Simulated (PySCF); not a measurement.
Ions at one geometry of [Hf(NCS)2]2+

PySCF 2.14.0, RKS PBE0, Hf def2-SVP with ECP60, N def2-SVP, C def2-SVP, S def2-SVP; non-relativistic Hamiltonian with scalar-relativistic core potentials where named; density fitting; no spin-orbit coupling; singlets restricted, open shells unrestricted. The geometry is relaxed for charge +2, singlet, vacuum:

```xyz
7

Hf    0.0000    0.0000   -1.1999
N     1.5086    0.0000   -0.0527
C     2.4082    0.0000    0.8141
S     3.5262    0.0000    1.8511
N    -1.5086    0.0000   -0.0527
C    -2.4082    0.0000    0.8141
S    -3.5262    0.0000    1.8511
```

Energies count from the relaxed state; an electron taken off or put on is at rest in vacuum. Charges and spins are Mulliken's.

| state | energy (eV) | spin squared | charge on Hf1 (e) | spin on Hf1 (e) | dipole about the centre of mass (D) |
| --- | --- | --- | --- | --- | --- |
| charge +2, singlet, vacuum | 0.00 | 0.00 | 1.65 | 0.00 | 1.06 |
| charge +3, doublet, vacuum | 17.82 | 0.83 | 1.83 | -0.22 | 4.46 |

Problem. What does the state charge +1, doublet, vacuum give?

Solution. energy (eV) -11.66, spin squared 0.75, charge on Hf1 (e) 1.11, spin on Hf1 (e) 1.10, dipole about the centre of mass (D) 2.20.

With an electron taken off (doublet) the charges change, summed by element, by Hf +0.19 e, N +0.15 e, C +0.07 e, S +0.59 e. The vertical ionisation energy is 17.82 eV, against −ε(HOMO) = 16.17 eV of the relaxed state. The level lies 1.6 eV too high, as is usual for semilocal functionals and global hybrids, which keep a self-interaction error.

With an electron put on (doublet) the charges change, summed by element, by Hf -0.54 e, N -0.01 e, C -0.01 e, S -0.44 e. The vertical electron affinity is 11.66 eV, against −ε(LUMO) = 12.86 eV of the relaxed state.

Open shells may have lower solutions than those found.

Run times: 4 timed runs behind this (inputs of 7 atoms) needed 4.8 to 54 s of wall time each, on 2 threads of Intel Xeon 6975P-C (Granite Rapids). The hosts were shared with other jobs, which can slow a run.
